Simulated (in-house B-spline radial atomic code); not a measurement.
Orbital energies and mean radii along the 74-electron series, configuration 1s2 2s2 2p6 3s2 3p6 3d10 4s2 4p6 4d10 4f14 5s2 5p6 5d3/2(4) 5d5/2(2). The effective charge is n√(-2ε), a non-relativistic measure. Computed with a B-spline radial code for spherical atoms: Dirac-Hartree-Fock, jj configuration that fills j = l - 1/2 first, finite nuclei.

```json
{"ion": "Os2+", "Z": "76", "energy of 4f5/2 (Eh)": "-3.2926", "mean radius of 4f5/2 (bohr)": "0.5483", "energy of 5d3/2 (Eh)": "-1.066", "mean radius of 5d3/2 (bohr)": "1.6516", "effective charge of 4f5/2": "10.265"}
{"ion": "Ir3+", "Z": "77", "energy of 4f5/2 (Eh)": "-4.2588", "mean radius of 4f5/2 (bohr)": "0.52759", "energy of 5d3/2 (Eh)": "-1.6156", "mean radius of 5d3/2 (bohr)": "1.5103", "effective charge of 4f5/2": "11.674"}
{"ion": "Pt4+", "Z": "78", "energy of 4f5/2 (Eh)": "-5.3212", "mean radius of 4f5/2 (bohr)": "0.50873", "energy of 5d3/2 (Eh)": "-2.2309", "mean radius of 5d3/2 (bohr)": "1.4024", "effective charge of 4f5/2": "13.049"}
{"ion": "Au5+", "Z": "79", "energy of 4f5/2 (Eh)": "?", "mean radius of 4f5/2 (bohr)": "?", "energy of 5d3/2 (Eh)": "?", "mean radius of 5d3/2 (bohr)": "?", "effective charge of 4f5/2": "?"}
{"ion": "Hg6+", "Z": "80", "energy of 4f5/2 (Eh)": "?", "mean radius of 4f5/2 (bohr)": "?", "energy of 5d3/2 (Eh)": "?", "mean radius of 5d3/2 (bohr)": "?", "effective charge of 4f5/2": "?"}
{"ion": "Tl7+", "Z": "81", "energy of 4f5/2 (Eh)": "-9.0149", "mean radius of 4f5/2 (bohr)": "0.46083", "energy of 5d3/2 (Eh)": "-4.4198", "mean radius of 5d3/2 (bohr)": "1.1802", "effective charge of 4f5/2": "16.985"}
{"ion": "Pb8+", "Z": "82", "energy of 4f5/2 (Eh)": "-10.402", "mean radius of 4f5/2 (bohr)": "0.44716", "energy of 5d3/2 (Eh)": "-5.2546", "mean radius of 5d3/2 (bohr)": "1.1256", "effective charge of 4f5/2": "18.245"}
{"ion": "Bi9+", "Z": "83", "energy of 4f5/2 (Eh)": "-11.864", "mean radius of 4f5/2 (bohr)": "0.43441", "energy of 5d3/2 (Eh)": "-6.1392", "mean radius of 5d3/2 (bohr)": "1.0773", "effective charge of 4f5/2": "19.484"}
{"ion": "Po10+", "Z": "84", "energy of 4f5/2 (Eh)": "-13.397", "mean radius of 4f5/2 (bohr)": "0.42247", "energy of 5d3/2 (Eh)": "-7.0726", "mean radius of 5d3/2 (bohr)": "1.034", "effective charge of 4f5/2": "20.705"}
{"ion": "At11+", "Z": "85", "energy of 4f5/2 (Eh)": "?", "mean radius of 4f5/2 (bohr)": "?", "energy of 5d3/2 (Eh)": "?", "mean radius of 5d3/2 (bohr)": "?", "effective charge of 4f5/2": "?"}
{"ion": "Rn12+", "Z": "86", "energy of 4f5/2 (Eh)": "-16.678", "mean radius of 4f5/2 (bohr)": "0.40072", "energy of 5d3/2 (Eh)": "-9.0825", "mean radius of 5d3/2 (bohr)": "0.95906", "effective charge of 4f5/2": "23.102"}
{"ion": "Fr13+", "Z": "87", "energy of 4f5/2 (Eh)": "-18.422", "mean radius of 4f5/2 (bohr)": "0.39077", "energy of 5d3/2 (Eh)": "-10.158", "mean radius of 5d3/2 (bohr)": "0.92629", "effective charge of 4f5/2": "24.28"}
{"ion": "Ra14+", "Z": "88", "energy of 4f5/2 (Eh)": "-20.236", "mean radius of 4f5/2 (bohr)": "0.38136", "energy of 5d3/2 (Eh)": "-11.279", "mean radius of 5d3/2 (bohr)": "0.89606", "effective charge of 4f5/2": "25.447"}
{"ion": "Ac15+", "Z": "89", "energy of 4f5/2 (Eh)": "-22.117", "mean radius of 4f5/2 (bohr)": "0.37244", "energy of 5d3/2 (Eh)": "-12.447", "mean radius of 5d3/2 (bohr)": "0.86806", "effective charge of 4f5/2": "26.603"}
{"ion": "Th16+", "Z": "90", "energy of 4f5/2 (Eh)": "-24.065", "mean radius of 4f5/2 (bohr)": "0.36397", "energy of 5d3/2 (Eh)": "-13.66", "mean radius of 5d3/2 (bohr)": "0.842", "effective charge of 4f5/2": "27.75"}
{"ion": "Pa17+", "Z": "91", "energy of 4f5/2 (Eh)": "-26.081", "mean radius of 4f5/2 (bohr)": "0.35592", "energy of 5d3/2 (Eh)": "-14.918", "mean radius of 5d3/2 (bohr)": "0.81767", "effective charge of 4f5/2": "28.889"}
```

Q: Fill in the row of Au5+.

A: energy of 4f5/2 (Eh): -6.4713; mean radius of 4f5/2 (bohr): 0.49145; energy of 5d3/2 (Eh): -2.9057; mean radius of 5d3/2 (bohr): 1.3153; effective charge of 4f5/2: 14.39.

Q: Fill in the row of Hg6+.

A: energy of 4f5/2 (Eh): -7.7038; mean radius of 4f5/2 (bohr): 0.47555; energy of 5d3/2 (Eh): -3.6362; mean radius of 5d3/2 (bohr): 1.2426; effective charge of 4f5/2: 15.701.

Q: Fill in the row of At11+.

A: energy of 4f5/2 (Eh): -15.002; mean radius of 4f5/2 (bohr): 0.41127; energy of 5d3/2 (Eh): -8.0539; mean radius of 5d3/2 (bohr): 0.99478; effective charge of 4f5/2: 21.911.

Q: How does the screening of 4f5/2 change?

A: Z less the effective charge goes from 65.74 at Z = 76 to 62.11 at Z = 91; as the effective charge is taken from the energy by the non-relativistic formula, relativistic binding enters this too.

Cost: 16 timed runs behind this needed 0.83 to 2.9 s of wall time each (median 1.2 s), on one thread (processor not recorded).
